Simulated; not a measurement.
# Nudged elastic band run: C$_{2}$H$_{11}$B$_{2}$NSi

Input:

```yaml
crystal:
  periodic: [false, false, false]
  atoms:
    - { symbol: B, position_ang: [-0.544424, -0.977297, -0.061093] }
    - { symbol: C, position_ang: [0.19464, 0.418315, -0.462909] }
    - { symbol: B, position_ang: [1.304268, -0.751062, -0.257238] }
    - { symbol: C, position_ang: [0.058012, 1.14193, -1.800219] }
    - { symbol: Si, position_ang: [-0.251646, 1.052581, 1.200842] }
    - { symbol: "N", position_ang: [-0.826485, -0.726001, 1.539179] }
    - { symbol: H, position_ang: [0.450746, -1.872541, -0.109604] }
    - { symbol: H, position_ang: [-1.440743, -1.524098, -0.679817] }
    - { symbol: H, position_ang: [1.888404, -1.114186, -1.26633] }
    - { symbol: H, position_ang: [1.916223, -0.839491, 0.809564] }
    - { symbol: H, position_ang: [-0.902681, 1.6945, -1.892891] }
    - { symbol: H, position_ang: [0.10322, 0.420527, -2.642458] }
    - { symbol: H, position_ang: [0.878272, 1.873187, -1.965436] }
    - { symbol: H, position_ang: [-1.500241, 1.887385, 1.369909] }
    - { symbol: H, position_ang: [0.724112, 1.459695, 2.278602] }
    - { symbol: H, position_ang: [-0.258241, -1.306925, 2.172085] }
    - { symbol: H, position_ang: [-1.812537, -0.83702, 1.808013] }
basis:
  gaussian: { orbitals: def2-SVP }
hamiltonian:
  xc: revpbe
neb:
  order_check: false
  images: 5
  f_tol: 0.05
  max_iterations: 60
  final_atoms:
    - { symbol: B, position_ang: [-0.54551021, -0.97730278, -0.05885031] }
    - { symbol: C, position_ang: [0.19685424, 0.41678739, -0.46855747] }
    - { symbol: B, position_ang: [1.3021214, -0.75445124, -0.25876371] }
    - { symbol: C, position_ang: [0.05438062, 1.14311523, -1.80423888] }
    - { symbol: Si, position_ang: [-0.23524986, 1.05442556, 1.19988706] }
    - { symbol: "N", position_ang: [-0.83276911, -0.71877251, 1.54018074] }
    - { symbol: H, position_ang: [-1.4398258, -1.52611085, -0.68200712] }
    - { symbol: H, position_ang: [0.45282051, -1.87082045, -0.09655313] }
    - { symbol: H, position_ang: [1.87998951, -1.13102798, -1.26590169] }
    - { symbol: H, position_ang: [1.90937056, -0.85031191, 0.80416333] }
    - { symbol: H, position_ang: [-0.94692451, 1.61196531, -1.93314419] }
    - { symbol: H, position_ang: [0.19898352, 0.44028485, -2.65124191] }
    - { symbol: H, position_ang: [0.81347569, 1.94666128, -1.92839297] }
    - { symbol: H, position_ang: [-1.4767914, 1.89779354, 1.38798433] }
    - { symbol: H, position_ang: [0.75609698, 1.44251667, 2.271599] }
    - { symbol: H, position_ang: [-0.28282023, -1.30988422, 2.18223173] }
    - { symbol: H, position_ang: [-1.82330292, -0.81536892, 1.80180421] }
  initial_path:
    images:
      - { positions_ang: [[-0.544424, -0.977297, -0.061093], [0.19464, 0.418315, -0.462909], [1.304268, -0.751062, -0.257238], [0.058012, 1.14193, -1.800219], [-0.251646, 1.052581, 1.200842], [-0.826485, -0.726001, 1.539179], [0.450746, -1.872541, -0.109604], [-1.440743, -1.524098, -0.679817], [1.888404, -1.114186, -1.26633], [1.916223, -0.839491, 0.809564], [-0.902681, 1.6945, -1.892891], [0.10322, 0.420527, -2.642458], [0.878272, 1.873187, -1.965436], [-1.500241, 1.887385, 1.369909], [0.724112, 1.459695, 2.278602], [-0.258241, -1.306925, 2.172085], [-1.812537, -0.83702, 1.808013]] }
      - { positions_ang: [[-0.37471452, -1.24596235, -0.22059285], [0.24767857, 0.21019359, -0.44302773], [1.50361121, -0.53306929, -0.38721186], [-0.06727551, 0.98700642, -1.67453705], [-0.17342842, 0.82246083, 1.24399811], [-1.13972202, -0.40832583, 1.59003044], [0.12627911, -2.02855925, 0.0356206], [-0.9139553, -1.77155279, -0.9870473], [2.05436228, -0.53877977, -1.32240152], [2.17203986, -0.79525401, 0.5664248], [-1.10209974, 1.32809901, -1.67823471], [0.0217567, 0.40154486, -2.57581063], [0.53547643, 1.83955927, -1.74915421], [-0.87955784, 1.85391109, 1.42109699], [0.7278571, 0.81606749, 2.28817165], [-0.80222189, -0.70215293, 2.35265083], [-1.95518704, -0.23568732, 1.58022345]] }
      - { positions_ang: [[-0.20500503, -1.51462771, -0.3800927], [0.30071715, 0.00207217, -0.42314647], [1.70295442, -0.31507658, -0.51718572], [-0.19256303, 0.83208283, -1.5488551], [-0.09521084, 0.59234067, 1.28715422], [-1.45295903, -0.09065066, 1.64088189], [-0.19818778, -2.1845775, 0.1808452], [-0.3871676, -2.01900758, -1.29427761], [2.22032056, 0.03662647, -1.37847304], [2.42785673, -0.75101703, 0.3232856], [-1.30151847, 0.96169801, -1.46357842], [-0.05970659, 0.38256271, -2.50916325], [0.19268087, 1.80593154, -1.53287242], [-0.25887469, 1.82043718, 1.47228498], [0.7316022, 0.17243997, 2.29774131], [-1.34620278, -0.09738086, 2.53321665], [-2.09783708, 0.36564536, 1.3524339]] }
      - { positions_ang: [[-0.03529555, -1.78329306, -0.53959255], [0.35375572, -0.20604924, -0.4032652], [1.90229763, -0.09708387, -0.64715957], [-0.31785054, 0.67715925, -1.42317316], [-0.01699326, 0.3622205, 1.33031033], [-1.76619605, 0.22702451, 1.69173333], [-0.52265467, -2.34059575, 0.32606979], [0.1396201, -2.26646237, -1.60150791], [2.38627884, 0.6120327, -1.43454456], [2.68367359, -0.70678004, 0.0801464], [-1.50093721, 0.59529702, -1.24892214], [-0.14116989, 0.36358057, -2.44251588], [-0.1501147, 1.77230382, -1.31659063], [0.36180847, 1.78696327, 1.52347297], [0.73534731, -0.47118754, 2.30731096], [-1.89018367, 0.50739121, 2.71378248], [-2.24048712, 0.96697804, 1.12464434]] }
      - { positions_ang: [[-0.2053671, -1.51462963, -0.37934514], [0.30145523, 0.00156297, -0.42502929], [1.70223889, -0.31620632, -0.51769429], [-0.19377349, 0.83247791, -1.55019506], [-0.08974546, 0.59295552, 1.2868359], [-1.45505373, -0.08824116, 1.6412158], [-0.82837838, -2.06910078, -0.00995584], [0.24402023, -2.13458173, -1.09985632], [2.21751573, 0.03101247, -1.37833027], [2.42557258, -0.754624, 0.32148538], [-1.31626631, 0.93418645, -1.47699615], [-0.02778542, 0.38914866, -2.51209122], [0.1710821, 1.83042297, -1.52052475], [-0.25105816, 1.82390669, 1.47831009], [0.74226386, 0.16671386, 2.29540697], [-1.35439586, -0.09836727, 2.5365989], [-2.10142572, 0.37286238, 1.3503643]] }
      - { positions_ang: [[-0.37543866, -1.24596621, -0.21909772], [0.24915473, 0.20917518, -0.44679338], [1.50218014, -0.53532878, -0.388229], [-0.06969643, 0.98779657, -1.67721697], [-0.16249766, 0.82369054, 1.24336148], [-1.14391142, -0.40350683, 1.59069827], [-1.13410209, -1.79760581, -0.34598148], [0.34842037, -2.00270109, -0.59820473], [2.04875262, -0.55000775, -1.32211598], [2.16747157, -0.80246795, 0.56282435], [-1.13159541, 1.27307588, -1.70507017], [0.08559905, 0.41471676, -2.58166657], [0.4922789, 1.88854213, -1.72445886], [-0.86392478, 1.86085012, 1.43314721], [0.74918042, 0.80461526, 2.28350298], [-0.81860804, -0.70412574, 2.35941531], [-1.96236432, -0.22125327, 1.57608425]] }
      - { positions_ang: [[-0.54551021, -0.97730278, -0.05885031], [0.19685424, 0.41678739, -0.46855747], [1.3021214, -0.75445124, -0.25876371], [0.05438062, 1.14311523, -1.80423888], [-0.23524986, 1.05442556, 1.19988706], [-0.83276911, -0.71877251, 1.54018074], [-1.4398258, -1.52611085, -0.68200712], [0.45282051, -1.87082045, -0.09655313], [1.87998951, -1.13102798, -1.26590169], [1.90937056, -0.85031191, 0.80416333], [-0.94692451, 1.61196531, -1.93314419], [0.19898352, 0.44028485, -2.65124191], [0.81347569, 1.94666128, -1.92839297], [-1.4767914, 1.89779354, 1.38798433], [0.75609698, 1.44251667, 2.271599], [-0.28282023, -1.30988422, 2.18223173], [-1.82330292, -0.81536892, 1.80180421]] }
```

Launched with:

```bash
$ dft run input.yaml --threads 2 --pin off --max-ram 3072MiB --backend cpu --events-out ev --progress --plain --runs-dir out
```

Output, in part (warnings, iteration lines):

```
NEB end point (image 0): max|allowed force component| = 9.036e-3 eV/Å (the criterion of neb.relax_end_points is 1.000e-2)
WARN: NEB end point (image 6): max|allowed force component| = 8.585e-2 eV/Å (the criterion of neb.relax_end_points is 1.000e-2). That is over neb.f_tol: it is no minimum, so the barrier can be far off. Relax it first
NEB iter   1: max|band force component| = 1.643e1 eV/Å  barrier→ = 9.3142 eV  barrier← = 9.3108 eV  Δτ_max = 0.1989 Å  (207 SCF iters)
NEB iter   2: max|band force component| = 3.131e0 eV/Å  barrier→ = 3.0826 eV  barrier← = 3.0793 eV  Δτ_max = 0.2000 Å  (169 SCF iters)
NEB iter   3: max|band force component| = 1.531e0 eV/Å  barrier→ = 1.8970 eV  barrier← = 1.8936 eV  Δτ_max = 0.2000 Å  (150 SCF iters)
NEB iter   4: max|band force component| = 8.085e-1 eV/Å  barrier→ = 1.5808 eV  barrier← = 1.5775 eV  Δτ_max = 0.2000 Å  (144 SCF iters)
NEB iter   5: max|band force component| = 4.946e-1 eV/Å  barrier→ = 1.4958 eV  barrier← = 1.4925 eV  CI = image 4  Δτ_max = 0.1992 Å  (144 SCF iters)
NEB iter   6: max|band force component| = 5.467e-1 eV/Å  barrier→ = 1.5351 eV  barrier← = 1.5318 eV  CI = image 4  Δτ_max = 0.2000 Å  (145 SCF iters)
NEB iter   7: max|band force component| = 4.662e-1 eV/Å  barrier→ = 1.5519 eV  barrier← = 1.5486 eV  CI = image 4  Δτ_max = 0.1807 Å  (147 SCF iters)
NEB iter   8: max|band force component| = 2.475e-1 eV/Å  barrier→ = 1.5479 eV  barrier← = 1.5445 eV  CI = image 4  Δτ_max = 0.2000 Å  (144 SCF iters)
NEB iter   9: max|band force component| = 4.843e-1 eV/Å  barrier→ = 1.5391 eV  barrier← = 1.5357 eV  CI = image 4  Δτ_max = 0.1005 Å  (149 SCF iters)
NEB iter  10: max|band force component| = 5.645e-1 eV/Å  barrier→ = 1.5334 eV  barrier← = 1.5301 eV  CI = image 4  Δτ_max = 0.0500 Å  (147 SCF iters)
NEB iter  11: max|band force component| = 4.543e-1 eV/Å  barrier→ = 1.5278 eV  barrier← = 1.5245 eV  CI = image 4  Δτ_max = 0.0503 Å  (151 SCF iters)
NEB iter  12: max|band force component| = 3.793e-1 eV/Å  barrier→ = 1.5226 eV  barrier← = 1.5193 eV  CI = image 4  Δτ_max = 0.0502 Å  (151 SCF iters)
NEB iter  13: max|band force component| = 3.797e-1 eV/Å  barrier→ = 1.5181 eV  barrier← = 1.5147 eV  CI = image 4  Δτ_max = 0.1000 Å  (151 SCF iters)
NEB iter  14: max|band force component| = 5.303e-1 eV/Å  barrier→ = 1.5049 eV  barrier← = 1.5016 eV  CI = image 4  Δτ_max = 0.1007 Å  (146 SCF iters)
NEB iter  15: max|band force component| = 4.224e-1 eV/Å  barrier→ = 1.4867 eV  barrier← = 1.4834 eV  CI = image 4  Δτ_max = 0.1002 Å  (146 SCF iters)
NEB iter  16: max|band force component| = 3.506e-1 eV/Å  barrier→ = 1.4686 eV  barrier← = 1.4653 eV  CI = image 4  Δτ_max = 0.1000 Å  (145 SCF iters)
NEB iter  17: max|band force component| = 1.820e-1 eV/Å  barrier→ = 1.4584 eV  barrier← = 1.4551 eV  CI = image 4  Δτ_max = 0.1504 Å  (143 SCF iters)
NEB iter  18: max|band force component| = 3.393e-1 eV/Å  barrier→ = 1.4534 eV  barrier← = 1.4501 eV  CI = image 4  Δτ_max = 0.0760 Å  (147 SCF iters)
NEB iter  19: max|band force component| = 5.588e-1 eV/Å  barrier→ = 1.4416 eV  barrier← = 1.4383 eV  CI = image 4  Δτ_max = 0.0381 Å  (150 SCF iters)
NEB iter  20: max|band force component| = 2.149e-1 eV/Å  barrier→ = 1.4347 eV  barrier← = 1.4314 eV  CI = image 4  Δτ_max = 0.0764 Å  (147 SCF iters)
NEB iter  21: max|band force component| = 1.323e-1 eV/Å  barrier→ = 1.4228 eV  barrier← = 1.4195 eV  CI = image 4  Δτ_max = 0.1237 Å  (152 SCF iters)
NEB iter  22: max|band force component| = 1.450e-1 eV/Å  barrier→ = 1.4090 eV  barrier← = 1.4056 eV  CI = image 4  Δτ_max = 0.0622 Å  (147 SCF iters)
NEB iter  23: max|band force component| = 1.558e-1 eV/Å  barrier→ = 1.4070 eV  barrier← = 1.4037 eV  CI = image 4  Δτ_max = 0.0623 Å  (153 SCF iters)
NEB iter  24: max|band force component| = 1.982e-1 eV/Å  barrier→ = 1.4050 eV  barrier← = 1.4017 eV  CI = image 4  Δτ_max = 0.0623 Å  (153 SCF iters)
NEB iter  25: max|band force component| = 1.724e-1 eV/Å  barrier→ = 1.3949 eV  barrier← = 1.3915 eV  CI = image 4  Δτ_max = 0.0623 Å  (145 SCF iters)
NEB iter  26: max|band force component| = 2.272e-1 eV/Å  barrier→ = 1.3900 eV  barrier← = 1.3867 eV  CI = image 4  Δτ_max = 0.1243 Å  (153 SCF iters)
NEB iter  27: max|band force component| = 3.023e-1 eV/Å  barrier→ = 1.3838 eV  barrier← = 1.3804 eV  CI = image 4  Δτ_max = 0.1239 Å  (150 SCF iters)
NEB iter  28: max|band force component| = 3.903e-1 eV/Å  barrier→ = 1.3846 eV  barrier← = 1.3812 eV  CI = image 4  Δτ_max = 0.0622 Å  (149 SCF iters)
NEB iter  29: max|band force component| = 3.126e-1 eV/Å  barrier→ = 1.3705 eV  barrier← = 1.3672 eV  CI = image 4  Δτ_max = 0.0623 Å  (145 SCF iters)
NEB iter  30: max|band force component| = 2.192e-1 eV/Å  barrier→ = 1.3605 eV  barrier← = 1.3571 eV  CI = image 4  Δτ_max = 0.0622 Å  (136 SCF iters)
NEB iter  31: max|band force component| = 1.866e-1 eV/Å  barrier→ = 1.3550 eV  barrier← = 1.3516 eV  CI = image 4  Δτ_max = 0.0623 Å  (138 SCF iters)
NEB iter  32: max|band force component| = 1.125e-1 eV/Å  barrier→ = 1.3514 eV  barrier← = 1.3481 eV  CI = image 4  Δτ_max = 0.0622 Å  (135 SCF iters)
NEB iter  33: max|band force component| = 1.344e-1 eV/Å  barrier→ = 1.3479 eV  barrier← = 1.3446 eV  CI = image 4  Δτ_max = 0.0311 Å  (146 SCF iters)
NEB iter  34: max|band force component| = 1.106e-1 eV/Å  barrier→ = 1.3454 eV  barrier← = 1.3421 eV  CI = image 4  Δτ_max = 0.0311 Å  (136 SCF iters)
NEB iter  35: max|band force component| = 1.245e-1 eV/Å  barrier→ = 1.3451 eV  barrier← = 1.3418 eV  CI = image 4  Δτ_max = 0.0622 Å  (148 SCF iters)
NEB iter  36: max|band force component| = 1.931e-1 eV/Å  barrier→ = 1.3456 eV  barrier← = 1.3423 eV  CI = image 4  Δτ_max = 0.0622 Å  (146 SCF iters)
NEB iter  37: max|band force component| = 2.529e-1 eV/Å  barrier→ = 1.3474 eV  barrier← = 1.3441 eV  CI = image 4  Δτ_max = 0.0622 Å  (150 SCF iters)
NEB iter  38: max|band force component| = 3.259e-1 eV/Å  barrier→ = 1.3524 eV  barrier← = 1.3491 eV  CI = image 4  Δτ_max = 0.0622 Å  (139 SCF iters)
NEB iter  39: max|band force component| = 3.831e-1 eV/Å  barrier→ = 1.3573 eV  barrier← = 1.3539 eV  CI = image 4  Δτ_max = 0.1241 Å  (145 SCF iters)
NEB iter  40: max|band force component| = 4.529e-1 eV/Å  barrier→ = 1.3688 eV  barrier← = 1.3655 eV  CI = image 4  Δτ_max = 0.1989 Å  (145 SCF iters)
NEB iter  41: max|band force component| = 5.608e-1 eV/Å  barrier→ = 1.4017 eV  barrier← = 1.3984 eV  CI = image 4  Δτ_max = 0.1988 Å  (143 SCF iters)
NEB iter  42: max|band force component| = 6.918e-1 eV/Å  barrier→ = 1.4497 eV  barrier← = 1.4464 eV  CI = image 4  Δτ_max = 0.1980 Å  (151 SCF iters)
NEB iter  43: max|band force component| = 7.763e-1 eV/Å  barrier→ = 1.4748 eV  barrier← = 1.4715 eV  CI = image 4  Δτ_max = 0.1990 Å  (146 SCF iters)
NEB iter  44: max|band force component| = 5.171e-1 eV/Å  barrier→ = 1.4072 eV  barrier← = 1.4039 eV  CI = image 4  Δτ_max = 0.1982 Å  (151 SCF iters)
NEB iter  45: max|band force component| = 8.342e-1 eV/Å  barrier→ = 1.4452 eV  barrier← = 1.4418 eV  CI = image 4  Δτ_max = 0.1990 Å  (145 SCF iters)
NEB iter  46: max|band force component| = 4.626e-1 eV/Å  barrier→ = 1.3926 eV  barrier← = 1.3892 eV  CI = image 4  Δτ_max = 0.2000 Å  (149 SCF iters)
NEB iter  47: max|band force component| = 2.876e-1 eV/Å  barrier→ = 1.3544 eV  barrier← = 1.3511 eV  CI = image 4  Δτ_max = 0.1986 Å  (148 SCF iters)
NEB iter  48: max|band force component| = 2.877e-1 eV/Å  barrier→ = 1.3495 eV  barrier← = 1.3461 eV  CI = image 4  Δτ_max = 0.1990 Å  (148 SCF iters)
NEB iter  49: max|band force component| = 5.276e-1 eV/Å  barrier→ = 1.3652 eV  barrier← = 1.3619 eV  CI = image 4  Δτ_max = 0.1988 Å  (144 SCF iters)
NEB iter  50: max|band force component| = 6.722e-1 eV/Å  barrier→ = 1.3944 eV  barrier← = 1.3911 eV  CI = image 4  Δτ_max = 0.1987 Å  (152 SCF iters)
NEB iter  51: max|band force component| = 5.654e-1 eV/Å  barrier→ = 1.3771 eV  barrier← = 1.3737 eV  CI = image 4  Δτ_max = 0.1987 Å  (150 SCF iters)
NEB iter  52: max|band force component| = 2.921e-1 eV/Å  barrier→ = 1.3534 eV  barrier← = 1.3501 eV  CI = image 4  Δτ_max = 0.0561 Å  (152 SCF iters)
NEB iter  53: max|band force component| = 1.298e-1 eV/Å  barrier→ = 1.3327 eV  barrier← = 1.3293 eV  CI = image 4  Δτ_max = 0.1998 Å  (145 SCF iters)
NEB iter  54: max|band force component| = 1.042e0 eV/Å  barrier→ = 1.3171 eV  barrier← = 1.3137 eV  CI = image 4  Δτ_max = 0.1008 Å  (147 SCF iters)
NEB iter  55: max|band force component| = 1.982e-1 eV/Å  barrier→ = 1.3220 eV  barrier← = 1.3187 eV  CI = image 4  Δτ_max = 0.1568 Å  (149 SCF iters)
NEB iter  56: max|band force component| = 1.453e-1 eV/Å  barrier→ = 1.3242 eV  barrier← = 1.3209 eV  CI = image 4  Δτ_max = 0.0943 Å  (150 SCF iters)
NEB iter  57: max|band force component| = 1.602e-1 eV/Å  barrier→ = 1.3254 eV  barrier← = 1.3221 eV  CI = image 4  Δτ_max = 0.1993 Å  (137 SCF iters)
NEB iter  58: max|band force component| = 2.282e-1 eV/Å  barrier→ = 1.3363 eV  barrier← = 1.3329 eV  CI = image 4  Δτ_max = 0.1994 Å  (152 SCF iters)
NEB iter  59: max|band force component| = 3.209e-1 eV/Å  barrier→ = 1.3564 eV  barrier← = 1.3531 eV  CI = image 4  Δτ_max = 0.1993 Å  (150 SCF iters)
NEB iter  60: max|band force component| = 4.625e-1 eV/Å  barrier→ = 1.3934 eV  barrier← = 1.3901 eV  CI = image 4  Δτ_max = 0.1992 Å  (150 SCF iters)
Error: NEB band did not converge after 60 iterations: max|band force component| = 4.62e-1 eV/Å (threshold 5.0e-2); raise `neb.max_iterations` in a new run, which can start from the last band evaluated (`neb.initial_path`, with `crystal.atoms` and `neb.final_atoms` set to its first and last images), …
```

The run ended unconverged. The band didn't meet its force threshold, so its energies are provisional: the largest band force was still 0.46 eV/Å, and over the last iterations the top moved between 1.34 and 1.39 eV. Neighbouring images lie up to 4.4 Å apart, so the band is torn or far too coarse. The end points aren't both relaxed to the band's threshold either.

Final band (atoms are numbered from 1 in the order of the input):

| image | path coordinate (Å) | energy (eV) | dihedral H8–B1–C2–Si5 (°) |
| --- | --- | --- | --- |
| 0 | 0.00 | 0.00 | 125 |
| 1 | 2.43 | 0.49 | 132 |
| 2 | 4.87 | 0.75 | 151 |
| 3 | 7.30 | 1.09 | 132 |
| 4 | 9.74 | 1.39 | -151 |
| 5 | 14.12 | 0.79 | -75 |
| 6 | 18.51 | 0.00 | -117 |

The run took 12 min on 2 threads of Intel(R) Xeon(R) Platinum 8488C (Sapphire Rapids), with other jobs on the host, peak memory 0.22 GiB.
